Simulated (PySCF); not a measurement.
Computed isotropic EPR data: UKS B3LYP (pcH-1 on C H N O) in PySCF, non-relativistic with spin–orbit coupling as a perturbation, on GFN2-xTB geometries; isolated species, one conformer each; SCF stability not tested; the geometry of [H]/N=C1\[CH]N[C@H]1C#CC has an imaginary frequency at that level. Magnitudes for isotopes of over 50 % abundance, averaged over nuclei equivalent by connectivity (but not across a short bond from an atom whose three angles sum to over 350°); splittings under 0.05 mT are left out. A main spin site holds 60 % or more of the largest population. Couplings are sensitive to structure, and on GFN2-xTB geometries they can be far from those on DFT ones.

Problem. Match radicals and spectra.

1. `C[C]1CC=CO1` [radical]
2. `[CH]1CC2(CC2)O1` [radical]
3. `[H]/N=C1\[CH]N[C@H]1C#CC` [radical]
4. `C/N=C1\[CH][C@H](C#N)C1` [radical]
5. `[H]/N=C1/C[N][C@H]1C#CC` [radical]

A. g = 2.0034; 2 × (I = 1/2) 2.72 mT, 1 × (I = 1/2) 0.24 mT; width 5.7 mT
B. g = 2.0029; 2 × (I = 1/2) 5.17 mT, 3 × (I = 1/2) 2.15 mT, 1 × (I = 1/2) 0.24 mT; width 17.0 mT
C. g = 2.0035; 1 × (I = 1/2) 2.82 mT, 1 × (I = 1/2) 1.64 mT, 3 × (I = 1/2) 1.53 mT, 1 × (I = 1) 0.68 mT, 1 × (I = 1/2) 0.54 mT, 1 × (I = 1/2) 0.48 mT; width 11.4 mT
D. g = 2.0043; 1 × (I = 1/2) 5.56 mT, 1 × (I = 1/2) 5.00 mT, 1 × (I = 1/2) 3.59 mT, 1 × (I = 1) 1.16 mT; width 16.5 mT
E. g = 2.0032; 1 × (I = 1/2) 1.31 mT, 1 × (I = 1/2) 1.18 mT, 1 × (I = 1) 1.00 mT, 1 × (I = 1/2) 0.83 mT, 1 × (I = 1) 0.48 mT, 1 × (I = 1/2) 0.29 mT; width 6.6 mT

Solution. 1–B, 2–A, 3–E, 4–C, 5–D.

1. The largest Mulliken spin population is on carbon bonded to 2 C and O (0.84). The largest splitting, a 1:2:1 triplet of 5.17 mT, comes from two 1H nuclei (β, 2 bonds from the main spin site); 24 first-order lines in all.
2. The largest Mulliken spin population is on carbon bonded to C, O and H (0.86). The largest splitting, a 1:2:1 triplet of 2.72 mT, comes from two 1H nuclei (β, 2 bonds from the main spin site); 6 first-order lines in all.
3. The largest Mulliken spin population is on carbon bonded to C, N and H (0.55). The largest splitting, a 1:1 doublet of 1.31 mT, comes from one 1H nucleus (1 bond from a main spin site); 144 first-order lines in all.
4. The largest Mulliken spin population is on carbon bonded to 2 C and H (0.74). The largest splitting, a 1:1 doublet of 2.82 mT, comes from one 1H nucleus (2 bonds from a main spin site); 192 first-order lines in all.
5. The largest Mulliken spin population is on nitrogen bonded to 2 C (0.92). The largest splitting, a 1:1 doublet of 5.56 mT, comes from one 1H nucleus (2 bonds from the main spin site); 24 first-order lines in all.

Means can hide wide spreads in the frozen geometry: C[C]1CC=CO1, 3 × 1H from 9 to 115 MHz (mean 60); C/N=C1\[CH][C@H](C#N)C1, 3 × 1H from 0 to 66 MHz (mean 43). The drawing needn't show where the spin sits: the atom drawn as the radical centre holds a spin population of 0.55 in [H]/N=C1\[CH]N[C@H]1C#CC.

Cost: 5 timed runs behind this (inputs of 13 to 15 atoms) took 33 to 65 s of wall time each (median 58 s), on one thread of Arm Neoverse V1 or Intel Xeon at 2.6 GHz. The hosts were shared with other jobs.
